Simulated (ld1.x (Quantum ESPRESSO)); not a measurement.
Eu (Z = 63) ultrasoft: all-electron and pseudo phase curves

* Element: europium
* Generator: ld1.x (Quantum ESPRESSO) 7.5
* Type: ultrasoft
* Functional: PBE
* Relativity: scalar-relativistic
* Frozen core: [Xe] 4f6
* Valence charge: 3
* Reference configuration: 5d1 6s0 6p0 (charge +2)
* Partial waves: 6s (bound, empty): rcut 2.20, rcutus 2.40 bohr; 6s channel at 0.25 Ry: rcut 2.20, rcutus 2.40 bohr; 6p (bound, empty): rcut 3.10, rcutus 4.10 bohr; 6p channel at -0.3 Ry: rcut 3.10, rcutus 4.10 bohr; 5d (bound): rcut 1.90, rcutus 2.50 bohr; 5d channel at 0.15 Ry: rcut 1.90, rcutus 2.50 bohr
* Local potential: all-electron potential smoothed inside 2.75 bohr (lloc = -2)
* Core correction: none
* Augmentation charge: PSQ, radius 2.00 bohr

The phase is arctan(r·u′/u) with u = r·R(r), unwrapped; energies in Ry, scanned from -3 to 5 Ry. A pole is an energy at which the radial function vanishes at the test radius. The pseudo phase is shifted by a multiple of π to meet the all-electron one at the reference energy, and phase errors are pseudo minus all-electron; the curves can meet again beyond the range given. Levels narrower than the energy grid can be missing from the lists of poles. n/a: not evaluated, since a narrow level or a reset projector energy made the automatic matching unsafe.

```
channel  radius (bohr)  reference energy (Ry)  poles, all-electron      poles, pseudo  unbroken range about the reference energy with phases within 0.05 rad  phase error 1 Ry above the reference energy (rad)
      s           4.43                  -1.09          -0.73, 2.23        -0.73, 2.08                                                              below 3.1                                             -0.000
      p           4.43                  -0.78          -0.12, 3.03  -0.12, 1.46, 3.70                                                                    n/a                                                n/a
      d           4.43                  -1.11    -1.03, 1.06, 4.46  -1.03, 1.06, 4.49                                                        the whole range                                             +0.000
```

The ghost test of this file was not conclusive. Its overlap operator is not positive definite in a basis up to 400 Ry (lowest eigenvalue s -0.08), so the file is unfit for use: the generalised eigenproblem breaks down once the basis is large enough, and its test numbers describe a broken file.

Phases in the d channel:

```
E (Ry)  all-electron  pseudo
 -3.00         1.418   1.418
 -2.52         1.397   1.397
 -2.04         1.363   1.363
 -1.56         1.282   1.282
 -1.08        -1.443  -1.443
 -0.60        -1.904  -1.904
 -0.12        -2.902  -2.902
  0.36        -4.458  -4.458
  0.84        -4.665  -4.665
  1.32        -4.759  -4.759
  1.80        -4.855  -4.855
  2.28        -5.105  -5.102
  2.76        -7.165  -7.150
  3.24        -7.680  -7.677
  3.72        -7.782  -7.780
  4.20        -7.833  -7.831
  4.68        -7.870  -7.868
```

The run behind this took 2.5 s on one thread (processor not recorded).
